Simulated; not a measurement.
Results of a calculation; reference values are marked as such.
Species: the francium ion Fr+. Configuration: [Rn]. Code: a radial shooting solver on a logarithmic mesh with Libxc functionals. Model: scalar-relativistic Kohn-Sham, XLYP, spin-polarised, spherical densities, point nucleus.

Local quantities along the radius. ELF = 1/(1 + alpha^2) is the electron localisation function; alpha = (tau - tau_W)/tau_unif compares the Pauli kinetic energy density with that of the uniform gas (summed over spins); -r V(r) is the screened charge that the Kohn-Sham potential of spin up presents (atomic units); s = |grad rho|/(2 (3 pi^2)^(1/3) rho^(4/3)) is the reduced gradient. tau is taken from the large components.

r (bohr),ELF,alpha,-r V(r),s
0.001641,0.999,0.02707,86.07,0.7504
0.002224,0.999,0.03311,85.72,0.6833
0.00299,0.998,0.04281,85.26,0.6446
0.004052,0.996,0.06034,84.63,0.6299
0.005448,0.991,0.09299,83.83,0.6391
0.007383,0.974,0.1640,82.75,0.6719
0.009926,0.905,0.3238,81.41,0.7180
0.01345,0.669,0.7029,79.65,0.7368
0.01809,0.382,1.272,77.47,0.6219
0.02451,0.371,1.301,74.70,0.3731
0.03296,0.611,0.7977,71.42,0.2812
0.04466,0.743,0.5878,67.32,0.3703
0.06005,0.579,0.8521,62.57,0.4744
0.08138,0.349,1.365,56.91,0.3378
0.1094,0.576,0.8579,50.78,0.2096
0.1483,0.693,0.6650,43.91,0.3810
0.1994,0.344,1.380,36.83,0.4349
0.2702,0.496,1.008,29.57,0.1517
0.3633,0.716,0.6291,22.85,0.3361
0.4923,0.434,1.142,16.92,0.5616
0.6619,0.407,1.208,12.30,0.3571
0.8971,0.661,0.7161,8.550,0.4637
1.206,0.425,1.163,5.760,0.6604
1.635,0.447,1.113,3.838,0.5730
2.198,0.736,0.5991,2.675,0.7493
2.979,0.670,0.7024,1.957,1.392
4.005,0.272,1.637,1.614,3.000
5.427,0.020,7.068,1.467,8.764
7.297,0.000,65.80,1.141,36.91

On this mesh the ELF has minima near r = 0.021, 0.081, 0.23, 0.57, 1.4 bohr, which separate the shells, and maxima near 0.045 (0.74), 0.13 (0.69), 0.36 (0.72), 0.90 (0.66), 2.6 (0.75).

Run time: the run behind this needed 0.46 s of wall time on one thread (processor not recorded).
